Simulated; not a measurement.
Reactions of CH₉BGeSi (`C[BH][GeH2][SiH3]`).

Gas-phase electronic energies from the program, PBE0-D4/def2-TZVP geometries. CCSD(T)/CBS adds triple-zeta CCSD(T) − MP2 to the extrapolated MP2 energy (def2 sets, frozen cores). This one scheme is used for every species, atoms too. Functionals use def2-TZVPP. Open shells (•) are unrestricted, without spin–orbit coupling. Spin–orbit coupling would lower the free atoms: a little for B, C, Si; clearly for Ge. Bonds to Ga, Ge are less sure, by a few kJ/mol each and by 10 to 20 or more in all where they break to atoms, as the def2 sets lack core-valence functions. Scalar relativity is left out up to krypton. Each species was taken in one conformer, which may not be the lowest. Close contacts that the SMILES don't draw, and that count in the energies: Cl···B 2.30 Å in `CBC(C)Cl`.

```tsv
reaction	CCSD(T)/CBS(def2) (kJ/mol)
`C[BH][GeH2][SiH3]` + `NBN` → `CBNBN` + `[SiH3][GeH3]`	-127
`C[BH][GeH2][SiH3]` + `N[SiH](O)F` → `CBO[SiH](N)F` + `[SiH3][GeH3]`	-138
`C[BH][GeH2][SiH3]` → `B[CH]([SiH3])[GeH3]`	1
`C[BH][GeH2][SiH3]` → `CB[SiH3]` + `[GeH2]`	?
`C[BH][GeH2][SiH3]` + `CC` → `C[CH2][GeH2][SiH3]` + `BC`	22
`C[BH][GeH2][SiH3]` + `CC(O)Cl` → `CBC(C)Cl` + `[OH][GeH2][SiH3]`	-86
`C[BH][GeH2][SiH3]` → B• + C• + Ge• + 9 H• + Si•	4133
`C[BH][GeH2][SiH3]` + `C[CH]1[CH2][GaH]1` → `[SiH3][CH]1[CH2][GaH]1` + `C[BH][GeH2][CH3]`	?
`C[BH][GeH2][SiH3]` + `OCS` → `[SiH3][GeH2][CH2]S` + `CBO`	?
`C[BH][GeH2][SiH3]` → `B[CH2][GeH2][SiH3]`	-4
```

Problem. Fill in the missing values. (An estimate is asked.)

Solution. Computed: `C[BH][GeH2][SiH3]` → `CB[SiH3]` + `[GeH2]`: +209.1 kJ/mol; `C[BH][GeH2][SiH3]` + `C[CH]1[CH2][GaH]1` → `[SiH3][CH]1[CH2][GaH]1` + `C[BH][GeH2][CH3]`: -60.7 kJ/mol; `C[BH][GeH2][SiH3]` + `OCS` → `[SiH3][GeH2][CH2]S` + `CBO`: -224.3 kJ/mol.

Largest T1 diagnostic: 0.017, for `[SiH3][CH]1[CH2][GaH]1`.

Wall times of runs on species here (3 to 14 atoms): PBE0-D4/def2-TZVPP single point (22 runs), 0.55 to 5.5 s each on 2 to 4 threads, plus one NVIDIA H100 GPU for 2 of the runs; PBE0-D4/def2-TZVP vibrational analysis (13 runs), 3 s to 4.1 min each on 2 to 4 threads. They ran on various AMD EPYC, Arm Neoverse and Intel Xeon processors (where recorded). Some hosts and some GPUs were shared, and the program was a development build.
